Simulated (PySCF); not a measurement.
How methods differ on the ionisation energy of Po⁵⁸⁺

Po⁵⁸⁺ [Ar] 3d8 (3F) → Po⁵⁹⁺ [Ar] 3d7 (4F), as a difference of total energies. All numbers are calculated (PySCF 2.14, the non-relativistic Hamiltonian (point nucleus), in an even-tempered Gaussian basis (16 s from 16 bohr⁻², ratio 2.5; 10 p from 20 bohr⁻², ratio 2.5; 7 d from 20 bohr⁻², ratio 2.5; 4 f from 81 bohr⁻², ratio 2.7; 3 g from 120 bohr⁻², ratio 2.7)). Correlated levels: outer shells: [Ne] frozen; virtual orbitals above 40 to 60 times the deepest correlated orbital energy dropped. The calculations carry no spin-orbit coupling.

```json
{"method": "UHF", "ionisation energy (eV)": "6105.5"}
{"method": "LDA", "ionisation energy (eV)": "6104.9"}
{"method": "PBE", "ionisation energy (eV)": "6105.0"}
{"method": "PBE0", "ionisation energy (eV)": "6105.7"}
{"method": "r2SCAN", "ionisation energy (eV)": "6107.3"}
{"method": "BHandHLYP", "ionisation energy (eV)": "6106.2"}
{"method": "r2SCAN0", "ionisation energy (eV)": "6107.4"}
{"method": "MP2 (outer shells)", "ionisation energy (eV)": "6106.8"}
{"method": "SCS-MP2 (outer shells)", "ionisation energy (eV)": "6106.8"}
```

Spin-orbit coupling is strong in these open shells (close to jj coupling). The scalar numbers leave it out and a first-order estimate fails, so it can dominate the gap to the real levels.

The gap to the reference is mostly relativistic.

For comparison: 6084 ± 6 eV (theoretical estimate listed by NIST; NIST Atomic Spectra Database, ionization energies).
